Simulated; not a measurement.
C$_{2}$H$_{9}$GaS (SMILES S.[CH3][GaH][CH3]), singlet, geometry from GFN2-xTB (such geometries of metal compounds can be far from the true shape), atoms displaced at random by about 0.08 Å a coordinate; PBE0/STO-3G, gradient run with an electronic-structure code.

Here is a job for the program.
Input:
```yaml
crystal:
  periodic: [false, false, false]
  atoms:
    - {symbol: Ga, position_ang: [0.61103764, 0.14119992, -0.11488089]}
    - {symbol: H, position_ang: [1.60931238, -1.00992636, -0.59470070]}
    - {symbol: C, position_ang: [1.02074668, 0.94861797, 1.74731593]}
    - {symbol: H, position_ang: [1.83614920, 1.75007762, 1.68008901]}
    - {symbol: H, position_ang: [1.07209989, 0.07756721, 2.44401828]}
    - {symbol: H, position_ang: [0.07153702, 1.52040364, 1.85193619]}
    - {symbol: C, position_ang: [-0.33672345, 1.28987313, -1.47138434]}
    - {symbol: H, position_ang: [0.43875112, 1.93983494, -2.10556847]}
    - {symbol: H, position_ang: [-1.18213115, 1.83590585, -1.18904620]}
    - {symbol: H, position_ang: [-0.88317079, 0.61195335, -2.56417090]}
    - {symbol: S, position_ang: [-1.39679890, -1.43959418, 0.45718021]}
    - {symbol: H, position_ang: [-2.18604922, -0.64273556, 0.17371619]}
    - {symbol: H, position_ang: [-1.23410166, -1.87591132, -0.83537412]}
basis:
  gaussian:
    orbitals: STO-3G
hamiltonian:
  xc: pbe0
output: {forces: true}
```

It wrote (shortened):

```
Functional definition: PBE0
540 factors; integrals over basis functions are off by at most 8.4e-5 eV
mean field evaluation 1: about -63580.5032 eV, gradient 4.4e2 eV
mean field evaluation 2: about -64375.1782 eV, gradient 9.9e1 eV
mean field evaluation 4: about -64378.5950 eV, gradient 1.2e2 eV
mean field evaluation 8: about -64653.5644 eV, gradient 2.8e1 eV
mean field evaluation 16: about -64657.6339 eV, gradient 3.7e-1 eV
mean field evaluation 32: about -64657.6358 eV, gradient 1.1e-4 eV
mean field -64657.63582293 eV, -2376.1242899731 hartree, gradient 1.9e-6 eV, S^2 0.000000; 6 other end points of the search recorded, 0 dependent functions left out
the calculation of the forces begins
reference -64657.63584262 eV, -2376.1242906965 hartree; 34, 34 occupied and 12, 12 virtual orbitals, 540 factors
Total energy: -64657.63584262 eV, -2376.1242906965 hartree
Atom 0 at     0.611038     0.141200    -0.114881 Å, force     1.503281     0.739054    -1.347940 eV/Å
Atom 1 at     1.609312    -1.009926    -0.594701 Å, force    -2.327261     1.969861     1.208205 eV/Å
Atom 2 at     1.020747     0.948618     1.747316 Å, force    -1.721799    -0.349551    -3.600681 eV/Å
Atom 3 at     1.836149     1.750078     1.680089 Å, force    -0.851572    -2.035661     0.586101 eV/Å
Atom 4 at     1.072100     0.077567     2.444018 Å, force     0.578891     1.474884     0.128764 eV/Å
Atom 5 at     0.071537     1.520404     1.851936 Å, force     0.671314    -0.356483     1.083988 eV/Å
Atom 6 at    -0.336723     1.289873    -1.471384 Å, force     2.615098    -4.997632    -5.342578 eV/Å
Atom 7 at     0.438751     1.939835    -2.105568 Å, force    -2.020929    -1.216878     2.188715 eV/Å
Atom 8 at    -1.182131     1.835906    -1.189046 Å, force    -1.590801     1.858902     1.001744 eV/Å
Atom 9 at    -0.883171     0.611953    -2.564171 Å, force     2.190126     2.187523     4.494593 eV/Å
Atom 10 at    -1.396799    -1.439594     0.457180 Å, force     8.885171    -6.797936     1.914726 eV/Å
Atom 11 at    -2.186049    -0.642736     0.173716 Å, force    -7.497880     7.451793    -2.845876 eV/Å
Atom 12 at    -1.234102    -1.875911    -0.835374 Å, force    -0.433637     0.072123     0.530240 eV/Å
Dipole moment:    -0.843888    -0.515672     0.032706 e Å
```
